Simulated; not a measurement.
The protactinium ion Pa4+, configuration [Rn] 7p(1/2: 1, 3/2: 0) (not the ground configuration). Method: Dirac Kohn-Sham, relativistic LDA (MacDonald-Vosko exchange, VWN5 correlation), spin-unpolarised, spherical densities, finite nucleus; Fermi nuclear charge, rms radius 5.6995 fm; computed with a radial shooting solver on a logarithmic mesh with Libxc functionals.

Unscreened Slater integrals over Kohn-Sham orbitals (eV). Large and small components are both included. Empty in this configuration: 7p3/2.

integral           value
F0(7p1/2,7p1/2)   7.2621
F0(7p1/2,6p3/2)   8.7237
G2(7p1/2,6p3/2)  0.80448
F0(7p1/2,6p1/2)   8.8737
G0(7p1/2,6p1/2)  0.51319
F0(7p1/2,6s1/2)   8.9907
G1(7p1/2,6s1/2)  0.80913
F0(7p1/2,7p3/2)   6.9503
G2(7p1/2,7p3/2)   3.6744
F0(6p3/2,6p3/2)   13.733
F2(6p3/2,6p3/2)   7.5647
F0(6p3/2,6p1/2)   14.417
G2(6p3/2,6p1/2)   7.5408
F0(6p3/2,6s1/2)   14.932
G1(6p3/2,6s1/2)   9.0627
F0(6p3/2,7p3/2)   8.1526
F2(6p3/2,7p3/2)   2.6589
G0(6p3/2,7p3/2)  0.48748
G2(6p3/2,7p3/2)  0.70813
F0(6p1/2,6p1/2)   15.278
F0(6p1/2,6s1/2)   15.939
G1(6p1/2,6s1/2)   11.000
F0(6p1/2,7p3/2)   8.2845
G2(6p1/2,7p3/2)  0.75450
F0(6s1/2,6s1/2)   16.729
F0(6s1/2,7p3/2)   8.3872
G1(6s1/2,7p3/2)  0.92247
F0(7p3/2,7p3/2)   6.6937
F2(7p3/2,7p3/2)   3.7123

Time and hardware: the calculation behind this took 0.23 s of wall time on one thread (processor not recorded).
